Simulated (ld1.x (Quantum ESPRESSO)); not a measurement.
## Pseudopotential generation for Lr: PAW, LDA (PZ), scalar-relativistic.

```json
{
  "Element": "Lr (Z = 103)",
  "Generator": "ld1.x (Quantum ESPRESSO) 7.5",
  "Type": "PAW",
  "Functional": "LDA (PZ)",
  "Relativity": "scalar-relativistic",
  "Frozen core": "[Xe] 4f14 5d10 6s2",
  "Valence charge": "23",
  "Reference configuration": "5f14 6p6 6d0 7s2 7p0.5 (charge +0.5)",
  "Partial waves": "7s (bound): rcut 2.30, rcutus 3.15 bohr; 7s channel at 0.5 Ry: rcut 2.30, rcutus 3.15 bohr; 6p (bound): rcut 1.95, rcutus 2.20 bohr; 7p (bound): rcut 1.95, rcutus 2.20 bohr; 6d (bound, empty): rcut 2.20, rcutus 2.60 bohr; 6d channel at 0.55 Ry: rcut 2.20, rcutus 2.60 bohr; 5f (bound): rcut 1.00, rcutus 1.20 bohr; 5f channel at 3.9 Ry: rcut 1.00, rcutus 1.20 bohr",
  "Local potential": "all-electron potential smoothed inside 2.75 bohr (lloc = -1)",
  "Core correction": "a·sin(br)/r model core inside 0.55 bohr",
  "Augmentation charge": "BESSEL, radius 1.10 bohr"
}
```

What the tests gave:

```
Configuration tests                       : test run stopped at test 5 of 9 (negative rho)
Lowest eigenvalue of the overlap operator : -0.02 (d channel); it is negative, so in a basis up to 400 Ry S is not positive definite and the file is unfit for use
```

The ghost test of this file was not conclusive. Its overlap operator is not positive definite in a basis up to 400 Ry (lowest eigenvalue d -0.02), so the file is unfit for use: the generalised eigenproblem breaks down once the basis is large enough, and its test numbers describe a broken file.

Generation and tests took about 4.2 s on one core of a shared server CPU.
